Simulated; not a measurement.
The numbers below are computed, except where a source is named.
Q: Fr, configuration [Rn] 7s1. Level of theory: scalar-relativistic Kohn-Sham, BP86, spin-polarised, spherical densities, point nucleus; open shells are filled with parallel spins first (spin-orbit coupling, left out, can overturn this in heavy ions) (a radial shooting solver on a logarithmic mesh with Libxc functionals). Some entries of the table are withheld. Estimate them.

| orbital | occ. | eigenvalue (hartree) | <r> (bohr) | <r^2> (bohr^2) |
|---|---|---|---|---|
| 1s up | 1 | -3727.536 | 0.01479 | 0.0003050 |
| 1s down | 1 | -3727.536 | 0.01479 | 0.0003050 |
| 2s up | 1 | -681.8882 | 0.06217 | 0.004593 |
| 2s down | 1 | -681.8882 | 0.06217 | 0.004593 |
| 2p up | 3 | -576.1324 | 0.05718 | 0.004005 |
| 2p down | 3 | -576.1324 | 0.05718 | 0.004005 |
| 3s up | 1 | -168.2059 | 0.1604 | 0.02945 |
| 3s down | 1 | -168.2058 | 0.1604 | 0.02945 |
| 3p up | 3 | -138.4143 | 0.1635 | 0.03102 |
| 3p down | 3 | -138.4142 | 0.1635 | 0.03102 |
| 3d up | 5 | -110.3971 | 0.1484 | 0.02575 |
| 3d down | 5 | -110.3971 | 0.1484 | 0.02575 |
| 4s up | 1 | -40.69697 | 0.3501 | 0.1382 |
| 4s down | 1 | -40.69688 | 0.3501 | 0.1382 |
| 4p up | 3 | -30.95081 | 0.3751 | 0.1597 |
| 4p down | 3 | -30.95070 | 0.3751 | 0.1597 |
| 4d up | 5 | -20.41303 | 0.3914 | 0.1764 |
| 4d down | 5 | -20.41291 | 0.3914 | 0.1764 |
| 4f up | 7 | -8.97685 | 0.3972 | 0.1863 |
| 4f down | 7 | -8.97672 | 0.3972 | 0.1863 |
| 5s up | 1 | -8.15405 | 0.7495 | 0.6281 |
| 5s down | 1 | -8.15384 | 0.7495 | 0.6281 |
| 5p up | 3 | -5.27729 | 0.8474 | 0.8069 |
| 5p down | 3 | -5.27699 | 0.8474 | 0.8068 |
| 5d up | 5 | -2.11905 | (1) | 1.222 |
| 5d down | 5 | -2.11853 | (2) | 1.222 |
| 6s up | 1 | -1.04881 | 1.762 | 3.483 |
| 6s down | 1 | -1.04787 | 1.760 | 3.474 |
| 6p up | 3 | (3) | 2.270 | 5.862 |
| 6p down | 3 | (4) | 2.253 | 5.767 |
| 7s up | 1 | -0.09219 | 5.354 | 32.45 |

A: 
(1) 5d up <r> (bohr): 1.034
(2) 5d down <r> (bohr): 1.034
(3) 6p up eigenvalue (hartree): -0.45195
(4) 6p down eigenvalue (hartree): -0.44872

Timing: the calculation behind this needed 0.4 s of wall time on one thread (processor not recorded).
